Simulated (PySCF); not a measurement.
Input for PySCF:
```python
from pyscf import gto, scf

mol = gto.Mole()
mol.atom = '''
    C    -0.07388241    1.11980998    0.01035255
    S    -0.04134435   -0.65009848   -0.00670276
    H     1.30919756   -0.80487041    0.00288752
    H    -1.10858026    1.45936870    0.00516795
    H     0.44489002    1.50553466    0.89456842
    H     0.45929671    1.52268287   -0.85749509
'''
mol.basis = 'def2-svp'
mol.charge = 1
mol.spin = 1
mol.verbose = 4
mol.build()

mf = scf.UHF(mol)
mf = mf.density_fit(auxbasis='def2-universal-jkfit')
mf.kernel()
mf.analyze()
```

Problem. What is the computed HOMO energy (DF-HF/def2-SVP (PySCF))?

Solution. -19.77 eV

Problem. What number of basis functions does DF-HF/def2-SVP give?

Solution. 52

Problem. Give the <S^2> at the level DF-HF/def2-SVP.

Solution. 0.762

Problem. What nuclear repulsion energy does DF-HF/def2-SVP give?

Solution. 57.1107 Eh

Problem. What total energy does DF-HF/def2-SVP give?

Solution. -437.259208 Ha

These values belong to the state on which the SCF converged, which isn't shown to be the lowest.
